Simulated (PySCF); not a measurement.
How methods differ on the ionisation energy of No¹⁰⁰⁺

No¹⁰⁰⁺ 1s2 (1S) → No¹⁰¹⁺ 1s1 (2S), as a difference of total energies. Computed with PySCF 2.14 in an uncontracted even-tempered set (16 s from 410 bohr⁻², ratio 2.2; 7 p from 620 bohr⁻², ratio 2.4; 4 d from 1900 bohr⁻², ratio 2.4; 3 f from 2800 bohr⁻², ratio 2.4; 3 g from 4200 bohr⁻², ratio 2.4), with the spin-free X2C one-electron Hamiltonian (Gaussian nucleus). Correlated levels: nothing frozen; virtual orbitals above 40 to 60 times the deepest correlated orbital energy dropped. The calculations carry no spin-orbit coupling.

```tsv
method	ionisation energy (eV)
UHF	166630.3
MP2 (all electrons)	166633.6
SCS-MP2 (all electrons)	166634.3
CCSD (all electrons)	166633.6
```

Problem. How much does correlation contribute at MP2 (all electrons)?

Solution. 166633.6 − (166630.3) = 3.3 eV, measured against UHF.

For this ion Breit and QED terms and the two-electron picture change, all absent here, outweigh the differences among the correlated methods.

With two correlated electrons CCSD is exact in that space.

For comparison: 166050 ± 7 eV (theoretical estimate listed by NIST; NIST Atomic Spectra Database, ionization energies).
